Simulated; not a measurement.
Two isomers of C2H7ClSi2: A = `[SiH3]C1(Cl)C[SiH2]1`, B = `C=C[SiH]([SiH3])Cl`.

Computed with an electronic-structure code on PBE0-D4/def2-TZVP structures; ΔE is electronic, products minus reactants. CCSD(T)/CBS is the MP2 limit (def2-TZVPP, def2-QZVPP) plus CCSD(T) − MP2 in def2-TZVPP, frozen cores. Functionals use def2-TZVPP. Each species was taken in one conformer, which may not be the lowest.

Question: Which is lower in electronic energy at CCSD(T)/CBS, and by how much? (Estimate.)

Answer: Computed: B, by 45.9 kcal/mol.

Question: Give E(B) − E(A) in kcal/mol with CCSD(T)/def2-TZVPP, PBE0-D4, ωB97M-V, B2PLYP, MP2/def2-TZVPP, HF/def2-TZVPP, CCSD/def2-TZVPP. (Estimate.)

Answer: The calculation gave: CCSD(T)/def2-TZVPP -46.0, PBE0-D4 -44.1, ωB97M-V -43.8, B2PLYP -47.3, MP2/def2-TZVPP -42.8, HF/def2-TZVPP -55.3, CCSD/def2-TZVPP -47.1. None reverses the order clearly.

Largest T1 diagnostic: 0.012.

The D4 term adds +1.4 kcal/mol with B3LYP and +0.6 kcal/mol with PBE0; it sums over pairs of atoms, weighted by their polarisabilities, and B3LYP, whose exchange is more repulsive, gets the larger term. In def2-TZVPP, CCSD(T) changes the Hartree–Fock value by +9.4 kcal/mol (the triples alone add +1.1 kcal/mol) and MP2 changes it by +12.6 kcal/mol.

B3LYP here is the variant with VWN-RPA as its local correlation; programs differ in this.

Wall-clock times of runs on species here (12 atoms): PBE0-D4/def2-TZVPP single point (2 runs), 2.8 to 4.9 s each; wB97M-V/def2-TZVPP single point (2 runs), 10 to 17 s each; PBE0-D4/def2-TZVP relaxation (2 runs), 27 to 41 s each; CCSD(T)/def2-TZVPP single point (2 runs), 1.9 to 3.9 min each. They ran on 4 threads of Arm Neoverse V1 or Intel Xeon Platinum 8581C. The hosts were shared, so the times are rough. The program was a development build.
